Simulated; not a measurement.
Np IV, 90 electrons, occupied as [Hg] 5f4 6p5.75 6f0.25 (fractional occupations, a model configuration).

Method: scalar-relativistic Kohn-Sham, BLYP, spin-polarised, spherical densities, finite nucleus; open shells are filled with parallel spins first (spin-orbit coupling, left out, can overturn this in heavy ions); Fermi nuclear charge, rms radius 5.7436 fm; computed with a radial shooting solver on a logarithmic mesh with Libxc functionals.

Energy parts (hartree):
part                       energy
total                 -28747.9414
kinetic                33916.4263
electron-nucleus      -72781.6543
Hartree                10598.8469
exchange-correlation    -481.5603

Orbitals (lengths in bohr, moments of r in powers of bohr):
| orbital | occ. | eigenvalue (hartree) | <r> | <r^2> |
|---|---|---|---|---|
| 1s up | 1 | -4375.343 | 0.01344 | 0.0002540 |
| 1s down | 1 | -4375.343 | 0.01344 | 0.0002540 |
| 2s up | 1 | -822.3555 | 0.05640 | 0.003789 |
| 2s down | 1 | -822.3551 | 0.05640 | 0.003789 |
| 2p up | 3 | -681.3236 | 0.05269 | 0.003404 |
| 2p down | 3 | -681.3230 | 0.05269 | 0.003404 |
| 3s up | 1 | -209.0925 | 0.1455 | 0.02426 |
| 3s down | 1 | -209.0778 | 0.1455 | 0.02426 |
| 3p up | 3 | -170.0251 | 0.1500 | 0.02611 |
| 3p down | 3 | -170.0098 | 0.1500 | 0.02611 |
| 3d up | 5 | -136.5623 | 0.1365 | 0.02176 |
| 3d down | 5 | -136.5503 | 0.1365 | 0.02176 |
| 4s up | 1 | -54.32089 | 0.3148 | 0.1118 |
| 4s down | 1 | -54.31090 | 0.3148 | 0.1118 |
| 4p up | 3 | -41.55636 | 0.3394 | 0.1308 |
| 4p down | 3 | -41.54794 | 0.3394 | 0.1308 |
| 4d up | 5 | -28.86486 | 0.3520 | 0.1425 |
| 4d down | 5 | -28.85566 | 0.3520 | 0.1425 |
| 4f up | 7 | -15.48450 | 0.3474 | 0.1411 |
| 4f down | 7 | -15.47008 | 0.3473 | 0.1410 |
| 5s up | 1 | -12.87749 | 0.6534 | 0.4771 |
| 5s down | 1 | -12.82847 | 0.6523 | 0.4754 |
| 5p up | 3 | -8.91196 | 0.7362 | 0.6080 |
| 5p down | 3 | -8.84731 | 0.7345 | 0.6053 |
| 5d up | 5 | -4.77782 | 0.8627 | 0.8447 |
| 5d down | 5 | -4.69711 | 0.8604 | 0.8406 |
| 6s up | 1 | -2.76532 | 1.425 | 2.264 |
| 6s down | 1 | -2.67862 | 1.433 | 2.292 |
| 6p up | 3 | -1.78936 | 1.732 | 3.358 |
| 6p down | 2.75 | -1.72029 | 1.753 | 3.444 |
| 5f up | 4 | -1.08134 | 1.330 | 2.132 |
| 5f down | 0 | -0.99608 | 1.356 | 2.238 |
| 6d up | 0 | -0.88315 | 2.471 | 6.905 |
| 7s up | 0 | -0.86257 | 3.197 | 11.33 |
| 6d down | 0 | -0.84725 | 2.539 | 7.294 |
| 7s down | 0 | -0.84484 | 3.242 | 11.63 |
| 6f up | 0.25 | -0.36969 | 4.925 | 27.24 |

The highest occupied level is 6f up at -10.060 eV. The configuration is held as typed, so some empty levels lie below it. Summed over all electrons, <r^2> = 57.32 bohr^2, which gives a Langevin (diamagnetic) susceptibility term of -45.4 x 10^-6 cm^3/mol.

The calculation behind this took 0.48 s of wall time on one thread (processor not recorded).
